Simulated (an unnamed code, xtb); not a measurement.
## Isomers of CH3ClF2Si2 in order of energy

11 gas-phase structures of CH3ClF2Si2, found in a search over its isomers (lower ones may exist). Each was relaxed with GFN2-xTB; where two conformers were screened, the lower at r2SCAN-D4/def2-SVP is listed:

A. a singlet given by its coordinates
B. `F[Si](F)=C[SiH2]Cl`, a singlet
C. `F/[SiH]=C\[Si@H](F)Cl`, a singlet
D. `C=[Si](F)[Si@H](F)Cl`, a singlet
E. `F[Si](F)(Cl)C=[SiH2]`, a singlet
F. `F[SiH](F)/C=[SiH]/Cl`, a singlet
G. `C=[Si](Cl)[SiH](F)F`, a singlet
H. `F[SiH2]/C=[Si](/F)Cl`, a singlet
I. `F[SiH](F)/C=[SiH]\Cl`, a singlet
J. a singlet given by its coordinates
K. `C=[SiH][Si](F)(F)Cl`, a singlet

A (Å):

```yaml
atoms:
  - { symbol: C, position_ang: [-0.0177, -1.6720, 1.0307] }
  - { symbol: Cl, position_ang: [-2.6311, -0.5518, -0.1993] }
  - { symbol: F, position_ang: [1.4607, 1.9028, 1.0077] }
  - { symbol: F, position_ang: [-0.5241, 3.0284, 0.3139] }
  - { symbol: Si, position_ang: [-0.6230, -0.1835, -0.0004] }
  - { symbol: Si, position_ang: [-0.1369, 1.6914, 1.1277] }
  - { symbol: H, position_ang: [-0.6561, -1.8475, 1.8943] }
  - { symbol: H, position_ang: [0.9996, -1.5304, 1.3844] }
  - { symbol: H, position_ang: [-0.0316, -2.5802, 0.4326] }
```

Close contacts (Å): C1–Si5 1.91, Cl2–Si5 2.05, F3–Si6 1.62, F4–Si6 1.61, Si5–Si6 2.24, C1–H7 1.09, C1–H8 1.09, C1–H9 1.09.

J (Å):

| atom | x (Å) | y (Å) | z (Å) |
| --- | --- | --- | --- |
| C | -0.5098 | -0.5709 | 0.5314 |
| Cl | 2.6502 | 0.8028 | -3.6126 |
| F | -1.1809 | -0.0807 | -2.0523 |
| F | 2.9872 | 0.1882 | -0.8858 |
| Si | 0.1362 | -0.6377 | -1.2571 |
| Si | 1.7709 | 0.7978 | -1.7874 |
| H | -1.0581 | 0.3525 | 0.7079 |
| H | -1.1908 | -1.3948 | 0.7311 |
| H | 0.2995 | -0.6308 | 1.2523 |

Close contacts (Å): C1–Si5 1.90, Cl2–Si6 2.03, F3–Si5 1.64, F4–Si6 1.63, Si5–Si6 2.24, C1–H7 1.09, C1–H8 1.09, C1–H9 1.09.

Make a reasoned guess at their ranking by r2SCAN-D4/def2-SVP single-point energy.

Calculated order at r2SCAN-D4/def2-SVP: E (0.0), F (3.9), I (4.4), C (8.6), K (10.5), H (15.3), B (16.3), G (17.2), A (17.9), J (19.9), D (22.3) kcal/mol. Less than 1 kcal/mol parts F and I; H and B; B and G; G and A, so the order within those pairs means little.

Energies above the lowest of each column, in kcal/mol; the last columns are at B3LYP/6-31G* geometries and were run for some of them only (a dash: not run or not comparable):

```csv
structure,GFN2-xTB,HF/STO-3G,r2SCAN-D4/def2-SVP,B3LYP/6-31G*,CCSD(T)/def2-SVP + ΔMP2/def2-TZVPP
E,9.6,16.3,0.0,0.0,0.0
F,0.0,23.3,3.9,4.3,3.3
I,0.7,26.3,4.4,6.3,4.4
C,6.2,24.1,8.6,9.2,–
K,16.6,23.0,10.5,8.6,–
H,8.2,33.9,15.3,–,–
B,13.1,26.1,16.3,–,–
G,6.6,27.4,17.2,–,–
A,3.3,0.0,17.9,–,–
J,4.4,5.3,19.9,–,–
D,11.0,32.8,22.3,–,–
```

CCSD(T)/def2-SVP + ΔMP2/def2-TZVPP puts E lowest of those it was run on; GFN2-xTB picks F, HF/STO-3G picks A. Some further structures that were screened fall inside this span and aren't listed. Flexible structures stand in one conformer each, not always the lowest. Frequencies (B3LYP/6-31G*) were run for E, F, I alone. ΔMP2 is the change of the MP2 energy from the smaller to the larger basis.

Over these structures GFN2-xTB departs from r2SCAN-D4/def2-SVP by 6.1 kcal/mol on average once a common shift is removed. The r2SCAN-D4/def2-SVP energy: about 2.2 s on a shared host (unnamed code, xtb 6.7.1 (Pople sets with spherical d functions)).

Hardware used for the timed runs behind this: 2 threads of Intel Xeon Platinum 8488C (Sapphire Rapids). The machines were shared, and the unnamed code was a development build.
